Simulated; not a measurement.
One change: `C[O][SnH]([CH3])[OH]` becomes `[CH3][SnH]([OH])[OH]`.

PBE0-D4/def2-TZVP geometries, multiplicity 1. Each molecule was computed in one conformer, which needn't be the lowest.

Elements past krypton have def2 core potentials.

```tsv
property	`C[O][SnH]([CH3])[OH]`
LUMO energy (ωB97M-V/def2-TZVPP) / eV	1.52
size of the dipole moment (ωB97M-V/def2-TZVPP) / D	1.93
LUMO energy (B3LYP/def2-TZVPP) / eV	-0.42
HOMO energy (PBE0/def2-TZVPP) / eV	-7.51
HOMO energy (PBE/def2-TZVPP) / eV	-5.95
size of the dipole moment (B3LYP/def2-TZVPP) / D	1.89
```

(1) What does the change do to each property? (Best estimate.)

Answers

(1) The program gave:
```
                                          property  `[CH3][SnH]([OH])[OH]`  shift
             LUMO energy (ωB97M-V/def2-TZVPP) / eV                    1.49  -0.03
size of the dipole moment (ωB97M-V/def2-TZVPP) / D                    1.17  -0.76
               LUMO energy (B3LYP/def2-TZVPP) / eV                   -0.53  -0.11
                HOMO energy (PBE0/def2-TZVPP) / eV                   -8.21  -0.70
                 HOMO energy (PBE/def2-TZVPP) / eV                   -6.60  -0.65
  size of the dipole moment (B3LYP/def2-TZVPP) / D                    1.17  -0.72
```

With PBE0 the HOMO falls by 0.70 eV and the LUMO falls by 0.10 eV, so the gap widens by about 0.60 eV. PBE moves the HOMO by -0.65 eV and ωB97M-V by -0.66 eV. Dipoles are sizes alone; their direction can turn.

B3LYP here is the variant with VWN-RPA as its local correlation; programs differ in this.

Positive LUMOs are unbound, so they and the gaps depend on the basis.

Wall-clock times of runs on species here (10 to 13 atoms): B97M-V/def2-TZVPP single point, 7.5 s on 4 threads; PBE0-D4/def2-TZVP relaxation (2 runs), 83 s to 2.2 min each on 2 to 4 threads, plus one NVIDIA H100 GPU for one of the runs. The processor was AMD EPYC 7R13 (where recorded). Some hosts and some GPUs were shared, and the program was a development build.
